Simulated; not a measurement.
Species: Lr IV. Configuration: [Rn] 5f13 6d1 (not the ground configuration). Calculated with a radial shooting solver on a logarithmic mesh with Libxc functionals: non-relativistic Kohn-Sham, r2SCAN, spin-polarised, spherical densities, point nucleus; open shells are filled with parallel spins first (spin-orbit coupling, left out, can overturn this in heavy ions); meta-GGA in the generalised Kohn-Sham scheme; relativity is left out, which matters for an element this heavy. Some entries of the table are withheld. Estimate them.

orbital  occ.  eigenvalue (hartree)  <1/r> (bohr^-1)
1s down     1             -4672.789            102.4
1s up       1             -4672.788            102.4
2s up       1             -831.2847            24.42
2s down     1             -831.2825            24.42
2p up       3             -807.1096            24.46
2p down     3             -807.1081            24.46
3s up       1             -218.4658            9.723
3s down     1             -218.4521            9.723
3p up       3             -206.3673            9.687
3p down     3             -206.3549            9.687
3d up       5             -183.7818            9.644
3d down     5             -183.7725            9.644
4s up       1             -59.31702            4.514
4s down     1             -59.31483            4.514
4p up       3             -53.47952            4.439
4p down     3             -53.47651            4.439
4d up       5             -42.55371            4.300
4d down     5             -42.54856            4.299
4f up       7             -27.28948            4.098
4f down     7             -27.27965            4.098
5s up       1             -14.05577            2.156
5s down     1             -14.01999            2.156
5p up       3             -11.61795            2.069
5p down     3             -11.58143            2.069
5d up       5              -7.26059            1.878
5d down     5              -7.22284            1.878
6s up       1              -2.72983           0.9102
6s down     1              -2.69495           0.9108
6p up       3              -2.02696           0.8162
5f up       7              -1.99275              (1)
6p down     3              -1.98967           0.8183
5f down     6              -1.95390              (2)
6d up       1              -0.99288              (3)
6d down     0              -0.94292              (4)

Answer. 
(1) 5f up <1/r> (bohr^-1): 1.455
(2) 5f down <1/r> (bohr^-1): 1.456
(3) 6d up <1/r> (bohr^-1): 0.6036
(4) 6d down <1/r> (bohr^-1): 0.6100

The run behind this took 0.28 s (wall time) on one thread (processor not recorded).
